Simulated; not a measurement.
The numbers below are computed, except where a source is named.
Species: At48+. Configuration: [Kr] 4d1. Code: a radial shooting solver on a logarithmic mesh with Libxc functionals. Model: scalar-relativistic Kohn-Sham, PBE, spin-unpolarised, spherical densities, point nucleus.

Normalised radial functions P(r) = r R(r), r in bohr:

r,4p
0.001208,0.0125
0.001535,0.0184
0.001952,0.0272
0.002481,0.0400
0.003154,0.0587
0.003977,0.0847
0.005056,0.1229
0.006428,0.1766
0.008171,0.2501
0.01039,0.3475
0.01321,0.4700
0.01665,0.6078
0.02117,0.7545
0.02691,0.8713
0.03421,0.9019
0.04349,0.7733
0.05485,0.4386
0.06973,-0.1248
0.08864,-0.7791
0.1127,-1.2332
0.1433,-1.1308
0.1807,-0.3450
0.2297,0.8943
0.292,1.8660
0.3712,1.9696
0.4718,1.3050
0.595,0.5615
0.7564,0.1378
0.9616,0.0175

4p: eigenvalue -2800.7 eV, 2 radial nodes at r = 0.0665, 0.194 bohr, <r> = 0.342 bohr, 90 % of the charge inside 0.488 bohr.

Time and hardware: the calculation behind this took 0.11 s on one thread (processor not recorded).
